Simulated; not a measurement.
Consider the formal loss of a carbene: `[CH3][SnH]([OH])[OH]` → `[CH2]` (triplet) + `[OH][SnH2][OH]`.

Computed with an electronic-structure code on PBE0-D4/def2-TZVP structures; ΔE is electronic, products minus reactants. CCSD(T)/CBS is the MP2 limit (def2-TZVPP, def2-QZVPP) plus CCSD(T) − MP2 in def2-TZVPP, frozen cores. This one scheme is used for every species. Functionals use def2-TZVPP. Triplets are unrestricted, without spin–orbit coupling. def2 core potentials past Kr. For Sn outer-core shells are correlated without core-valence functions, which leaves a few kJ/mol of doubt a bond. One conformer a species, not always the lowest.

`[CH3][SnH]([OH])[OH]`:

```xyz
10

C    -0.026   -0.920   -1.298
Sn    0.000   -0.115    0.663
O    -1.566    1.026    1.007
O     1.573    1.066    0.654
H     0.736   -1.693   -1.394
H     0.189   -0.119   -2.006
H    -1.005   -1.347   -1.513
H     0.019   -1.157    2.012
H    -1.648    1.751    0.384
H     1.727    1.508    1.492
```

`[CH2]` (triplet):

Z-matrix (Å, degrees):
```
C
H 1 1.079
H 1 1.079 2 134.9
```

`[OH][SnH2][OH]`:

Z-matrix (Å, degrees):
```
Sn
O 1 1.962
O 1 1.962 2 107.3
H 1 1.699 2 111.7 3 112.8
H 1 1.700 2 103.5 3 -118.2
H 2 0.960 1 113.3 3 -61.0
H 3 0.960 1 113.3 2 -60.9
```

```csv
species,r2SCAN energy (Eh)
`[CH3][SnH]([OH])[OH]`,-406.56740
`[CH2]` (triplet),-39.14627
`[OH][SnH2][OH]`,-367.25072
```

(1) Work out ΔE.

Largest T1 diagnostic among the species: 0.014.

Answers

(1) ΔE = (-39.14627) + (-367.25072) − (-406.56740) = 0.17041 Eh = +447.4 kJ/mol. CCSD(T)/CBS gives +477.4 kJ/mol.

At CCSD(T), def2-SVP lies −34.9 kJ/mol from the extrapolated value and def2-TZVPP −14.7 kJ/mol. Leaving LDA and LC-ωPBE aside and taking each functional with its dispersion term where it has one, the values, not all of them listed here, spread over 35.4 kJ/mol, from r2SCAN0-D4 to ωB97X-V. LDA lies +66.0 kJ/mol from PBE without D4. From PBE to PBE0 (25 % exact exchange), in def2-TZVPP and without D4, ΔE moves by −8.5 kJ/mol.

Wall times of runs on species here (3 to 10 atoms): LC-wPBE/def2-TZVPP single point (2 runs), 0.55 to 1.1 s each on 2 to 4 threads; CCSD(T)/def2-SVP single point (3 runs), 0.46 to 5.5 s each on 2 to 4 threads; wB97X-V/def2-TZVPP single point (3 runs), 0.96 to 6 s each on 2 to 4 threads; CCSD(T)/def2-QZVPP single point, 5.5 s on 2 threads; CCSD(T)/def2-TZVPP single point (3 runs), 1 s to 2.4 min each on 2 to 4 threads; PBE0-D4/def2-TZVP relaxation (3 runs), 2.4 to 83 s each on 2 to 4 threads. They ran on AMD EPYC 7R13 or Arm Neoverse V2 (where recorded). Some hosts were shared, and the program was a development build.
